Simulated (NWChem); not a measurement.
```
             SMILES    formula  geometry optimised at
-  ----------------  ---------  ---------------------
A          CC/C=C\F      C4H7F          PBE0/def2-SVP
B  O=C[Si](F)(Cl)Cl  CHCl2FOSi          PBE0/def2-SVP
C       N[Si@H](O)F    SiNH4OF          PBE0/def2-SVP
D  O=C1C=CC(=O)C=C1     C6H4O2    PBE-D3(BJ)/def2-SVP
```

Question: Rank by solvation free energy in water, lowest first, as NWChem gives it at PBE/6-31G* with SMD on gas-phase geometries. Flexible species stand in one conformer each, which need not be the lowest.

Answer: C (-6.4 kcal/mol), D (-4.5 kcal/mol), B (-0.2 kcal/mol), A (1.5 kcal/mol)
